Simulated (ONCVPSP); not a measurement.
## PW91 ONCV dataset for copper (Cu), scalar-relativistic all-electron reference.

ONCVPSP 4.0.1 input, shortened (lines: element, Z, core and valence counts, functional; n l f; lmax; l rc ep ncon nbas qcut; lloc lpopt rc5 dvloc0; l nproj debl; icmod fcfact rcfact), PW91, scalar-relativistic:

```
  Cu 29.00    3    4  -109134      upf
    1    0    2.00
    2    0    2.00
    2    1    6.00
    3    0    2.00
    3    1    6.00
    3    2   10.00
    4    0    1.00
    2
    0    1.25    0.00    4    8   10.70
    1    0.75    0.00    5    8   10.50
    2    1.10    0.00    5    9   12.50
    4    5    0.70    2.00
    0    2    3.60
    1    2    3.50
    2    1    1.50
    0    0.00    0.00
```

All-electron outer shells of the reference configuration (PW91, scalar-relativistic, ld1.x):

```tsv
shell	level (eV)	outermost node (bohr)	outermost maximum (bohr)
2p	-917.39	–	0.16
3s	-114.70	0.29	0.61
3p	-72.19	0.26	0.62
3d	-5.11	–	0.60
4s	-4.66	0.89	2.27
```

**Question.** Does the generator finish with these settings?

**Answer.** Yes, a potential is produced and its reference levels are reproduced.

**Question.** Estimate the cutoffs (Ha) at which the residual kinetic energy of the hardest occupied pseudo-wave falls to 1 and 0.1 mHa per electron.

**Answer.** 239 Ha and 325 Ha.

**Question.** What does a ghost test show?

**Answer.** No bound ghost flagged; no localised positive-energy state flagged.

**Question.** Which valence shell sets the plane-wave cutoff?

**Answer.** 3p: 239 Ha for 1 mHa per electron, against 76 Ha for 3d.

Its largest configuration-test error is -123 meV (3s1 3p6 3d10 4s1). 1 of 4 tests not solved or not reliable.

The ONCVPSP run behind this took 3.2 s of wall time on one thread (processor not recorded).
